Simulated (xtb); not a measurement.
GeI3, charge +1, singlet, from a rough starting geometry (a state made from the parent by changing its charge).

Input for xtb:
```
$ xtb mol.xyz --gfn 2 --chrg 1 --opt vtight --json

# file mol.xyz
4

I      2.27867338    -0.94776304     0.05994651
Ge     0.00106477     0.02832759    -0.00400659
I     -1.98117233    -1.48597832    -0.00355765
I     -0.32405483     2.43890408    -0.02977115
```

### Question
What total energy at the end of the optimisation does xtb with GFN2-xTB give?

### Answer
-13.031246 Ha

### Question
What HOMO-LUMO gap does GFN2-xTB give?

### Answer
2.10 eV
